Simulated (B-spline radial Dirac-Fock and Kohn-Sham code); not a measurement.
Anomalous scattering factors of Sg, 8.0478 keV to 70.57 keV

Calculated with a radial B-spline solver, using the dispersion relation over Dirac-Hartree-Slater subshell photoionisation cross sections, with the Kissel-Pratt high-energy constant (isolated atom, no bound-bound lines or fine structure). The forward scattering factor is f₀ + f′ + i f″.

Input of the calculation (task.json; shells as n, l, electrons):

```json
{"items": [{
  "Z": 106,
  "q": 0,
  "cfg": [[1, 0, 2], [2, 0, 2], [2, 1, 6], [3, 0, 2], [3, 1, 6], [3, 2, 10], [4, 0, 2], [4, 1, 6], [4, 2, 10], [4, 3, 14], [5, 0, 2], [5, 1, 6], [5, 2, 10], [5, 3, 14], [6, 0, 2], [6, 1, 6], [6, 2, 4], [7, 0, 2]],
  "A": 269,
  "rrms": 5.9666,
  "do": "dispersion",
  "hv": [531.5, 532.3, 532.8, 588.0, 700.5, 1000.0, 1253.6, 1343.0, 1486.9, 2000.0, 2780.0, 2984.4, 3850.0, 4000.0, 4160.0, 4510.9, 5414.7, 6000.0, 6099.0, 6403.9, 6930.3, 7410.0, 8047.8, 8656.0, 9251.7, 9503.0, 12000.0, 15000.0, 15300.0, 17070.0, 17479.3, 18280.0, 22162.9, 24209.8, 26290.0, 29450.0, 30000.0, 36040.0, 40000.0, 40040.0, 40880.0, 56260.0, 65510.0, 70570.0]
}]}
```

Run with: `python xray2_run.py task.json out`

Edges near this range: L1 32891.5 eV, L2 32000.6 eV, L3 23959.0 eV, M1 8699.2 eV, M2 8263.7 eV, M3 6339.1 eV, M4 5644.8 eV.

```
hν (eV)   λ (Å)   f′ (e)  f″ (e)
 8047.8   1.541   -9.049  20.803
   8656   1.432   -8.354  19.673
 9251.7   1.340   -6.626  18.565
   9503   1.305   -6.220  17.845
  12000   1.033   -4.637  12.597
  15000  0.8266   -4.631   8.990
  15300  0.8104   -4.672   8.723
  17070  0.7263   -5.006   7.382
17479.3  0.7093   -5.105   7.119
  18280  0.6783   -5.322   6.645
22162.9  0.5594        ?       ?
24209.8  0.5121  -10.320   9.700
  26290  0.4716   -6.395   8.476
  29450  0.4210   -5.741   7.002
  30000  0.4133   -5.851   6.786
  36040  0.3440   -3.929   8.552
  40000  0.3100   -2.812   7.324
  40040  0.3097   -2.805   7.313
  40880  0.3033   -2.662   7.089
  56260  0.2204   -1.750   4.339
  65510  0.1893   -1.722   3.415
  70570  0.1757   -1.750   3.035
```

**Question.** What are f′ and f″ at Ag Kα (22162.9 eV)?

**Answer.** f′ = -7.227 and f″ = 4.930 electrons. By the optical theorem f″ corresponds to a photoabsorption cross section 2 rₑ λ f″ = 15500 b.
